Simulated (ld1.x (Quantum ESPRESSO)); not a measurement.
**Plane-wave convergence, TM potential for Dy (Z = 66)**

dysprosium, norm-conserving Troullier–Martins (Kleinman–Bylander form), made with ld1.x (Quantum ESPRESSO) 7.5 (PBEsol, scalar-relativistic). Core [Kr] 4d10, reference 4f10 5s2 5p6 5d0 6s1.5 6p0 (charge +0.5). Waves: 5s (bound): rc 1.65 bohr; 5p (bound): rc 1.95 bohr; 5d (bound, empty): rc 3.40 bohr; 4f (bound): rc 1.15 bohr. Local part: all-electron potential smoothed inside 1.50 bohr (lloc = -1). Core correction: none.

Occupied shells without a wave of their own: 6s. They enter only through the test configuration that unscreens the potential.

The pseudo-atom Hamiltonian at the reference potential is diagonalised in spherical Bessel functions j_l(qr) that vanish at 20 bohr, with q² up to the cutoff. All-electron valence levels (Ry): 5s -3.8264, 6s -0.4579, 5p -2.0929, 6p -0.2341, 5d -0.2864, 4f -0.4573.

Task: How do the lowest levels (Ry) of each channel move with the cutoff, and are there ghosts?

Result:

```tsv
cutoff (Ry)	s #1	s #2	p #1	p #2	d #1	f #1	f #2	Σ f·Δε (mRy)
8	-3.6196	-0.4729	-1.9865	-0.2234	-0.2543	0.0173	0.1161	5833.2
25	-3.8088	-0.4751	-2.0891	-0.2359	-0.2864	0.0173	0.1158	4835.3
50	-3.8233	-0.4935	-2.0927	-0.2360	-0.2864	0.0173	0.1157	4756.9
100	-3.8264	-0.4975	-2.0929	-0.2360	-0.2864	0.0172	0.1154	4743.1
180	-3.8264	-0.4975	-2.0929	-0.2360	-0.2864	-0.2697	0.0178	1874.1
400	-3.8264	-0.4975	-2.0929	-0.2360	-0.2864	-0.4571	0.0176	0.0
```

Result: no extra level below or beside the all-electron valence levels (s, p, d, f tested); 10 mRy is reached at 300 Ry and 1 mRy at over 300 Ry.

The potential misses its own reference levels by up to 0.5 eV. Its largest configuration-test error is -2766 meV.

Time and hardware: the calculation behind this took 5 s of wall time on one thread (processor not recorded).
